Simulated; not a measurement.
Species: Og. Configuration: [Rn] 5f14 6d10 7s2 7p6 (a chosen configuration; the ground configuration is not known). Method: scalar-relativistic Kohn-Sham, SCAN, spin-polarised, spherical densities, finite nucleus; meta-GGA in the generalised Kohn-Sham scheme; Fermi nuclear charge, rms radius 6.14 fm (estimated from 0.836 A^(1/3) + 0.57 fm); computed with a radial shooting solver on a logarithmic mesh with Libxc functionals.

Normalised radial functions P(r) = r R(r), r in bohr:

```
   r/bohr * 6p, o 7p (the largest magnitude, 1.15, reaches the edge; | marks zero, & curves that meet)
 0.001509                             &
 0.002062                             o*
 0.002817                             o*
 0.003879                             o*
 0.005299                             |o*
 0.007298                             |o *
  0.00997                             |o  *
  0.01362                             | o   *
  0.01876                             | o   *
  0.02562                             | o   *
  0.03529                             |o *
  0.04821                          * o|
  0.06586                     *    o  |
   0.0907                      *    o |
   0.1239                             |o*
   0.1706                             |   o      *
   0.2331                             | o   *
   0.3185                  *      o   |
   0.4386              *         o    |
   0.5992                             |  o  *
   0.8251                             |       o                  *
    1.127                             | o                      *
     1.54                   o         |           *
    2.121             o               |  *
    2.897               o             *
     3.99                     o       *
    5.451                          o  *
    7.447                            o*
```

6p: eigenvalue -112.26 eV, 4 radial nodes at r = 0.0420, 0.119, 0.264, 0.558 bohr, <r> = 1.00 bohr, 90 % of the charge inside 1.41 bohr. 7p: eigenvalue -7.444 eV, 5 radial nodes at r = 0.0419, 0.119, 0.262, 0.540, 1.19 bohr, <r> = 2.68 bohr, 90 % of the charge inside 3.95 bohr.

Run time: the calculation behind this took 3 s on one thread (processor not recorded).
